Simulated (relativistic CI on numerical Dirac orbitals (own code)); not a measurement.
**Judd-Ofelt analysis for Cf4+**

These numbers are calculated, not measured: Dirac-Coulomb-Breit CI, orbitals from a KLI potential per configuration, model QED (radiative potential, 1s self-energy scaled to tabulated hydrogen-like ionisation energies), valence Slater integrals scaled by 0.7 (own radial code, finite nucleus).

Configuration 5f⁸ alone, in intermediate coupling. Take Ω₂ = 1.34, Ω₄ = 1.88, Ω₆ = 3.05 (10⁻²⁰ cm²) and refractive index n = 1.85 as given. A_ED = 64π⁴e²ν³ n(n² + 2)²/[27h(2J + 1)] Σ Ω_λ |U^λ|², in Gaussian units with ν in cm⁻¹, and A_MD is n³ times the free-ion magnetic-dipole rate; a dash marks a rate that is forbidden or under 2 % of the level's free-ion decay.

Emitting level ⁷F5 at 6377 cm⁻¹ (radiative decay alone: multiphonon quenching in a host is left out, and the level can lie too high or too low):

```tsv
To	ν (cm⁻¹)	U² squared	U⁴ squared	U⁶ squared	Free-ion A(M1) (s⁻¹)
⁷F6	6377	0.4480	0.5180	0.0405	10.3
⁵D4	2579	0.2228	0.0013	0.2374	0.517
```

(1) Give the rates, branching ratios and the radiative lifetime.

## Answers

(1) The rates are:

```tsv
To	λ (nm)	A_ED (s⁻¹)	A_MD (s⁻¹)	β (%)
⁷F6	1568	175	65.2	95.9
⁵D4	3877	6.99	3.27	4.1
```

τ_rad = 3.99e-03 s. Computed level positions enter as ν³, so measured ones would change the rates. For the strongest line (1568 nm) and an assumed effective width Δλ = 74 nm (300 cm⁻¹), the Füchtbauer-Ladenburg formula σ = λ⁴A/(8πcn²Δλ) gives a peak emission cross-section of 0.76 × 10⁻²⁰ cm². The line to ⁷F6 has a large U² element and is therefore hypersensitive to the surroundings through Ω₂.

Time and hardware: the run behind this took 0.64 s on one thread (processor not recorded).
